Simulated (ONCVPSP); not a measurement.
# Building the ONCV potential for Pu (Z = 94) (PBEsol, scalar-relativistic).

plutonium (Pu), optimised norm-conserving Vanderbilt (ONCV), made with ONCVPSP 4.0.1 (PBEsol, scalar-relativistic). Core [Xe] 4f14 5d10, reference 5f6 6s2 6p6 7s1.5 7p0.5. Waves: 6s+7s: rc 1.95 bohr, ncon 4, nbas 7, qcut 5 1/bohr, 2 projectors; 6p+7p: rc 3.00 bohr, ncon 5, nbas 8, qcut 4.2 1/bohr, 3 projectors, debl 3 Ha; d scattering state at 0.26 Ha: rc 2.65 bohr, ncon 3, nbas 8, qcut 4 1/bohr, 2 projectors, debl 1.7 Ha; 5f: rc 1.45 bohr, ncon 4, nbas 9, qcut 13.9 1/bohr, 1 projector. Local part: polynomial inside 1.00 bohr (lpopt 5, dvloc0 0 Ha). Core correction: polynomial model core, fcfact 0.25.

In the d channel the program set the typed energies aside and used 0.050, 1.750 Ha.

All-electron outer shells of the reference configuration (PBEsol, scalar-relativistic, ld1.x):

```csv
shell,level (eV),outermost node (bohr),outermost maximum (bohr)
5d,-106.70,0.41,0.76
6s,-49.89,0.75,1.29
6p,-23.22,0.85,1.56
7s,-4.38,1.69,3.43
5f,-2.78,0.42,0.99
7p,-1.33,2.18,5.05
```

Q: Estimate the cutoffs (Ha) at which the residual kinetic energy of the hardest occupied pseudo-wave falls to 1 and 0.1 mHa per electron.

A: 60 Ha and 69 Ha.

Q: Does the potential have ghost states?

A: Ghosts flagged at negative energy: s at -389.7 eV, p at -56.3 eV; GHOST(+) flagged for d at 11.6 eV, s at 180.9 eV. A true bound ghost makes a file unfit for plane-wave use.

Q: Which valence shell sets the plane-wave cutoff?

A: 5f: 60 Ha for 1 mHa per electron, against 12 Ha for 6s.

Q: Tests: 5f6 6s2 6p6 7s2 7p0; 5f6 6s2 6p6 7s1 7p0; 5f6 6s2 6p6 7s0 7p0; 5f6 6s2 6p6 6d0.5 7s1.5 7p0. Which has the largest error in its energy relative to the reference configuration, and how large is it?

A: 5f6 6s2 6p6 7s0 7p0, with -12 meV (all-electron minus pseudo) on +16.51 eV.

Cost: the ONCVPSP run behind this took 12 s of wall time on one thread (processor not recorded).
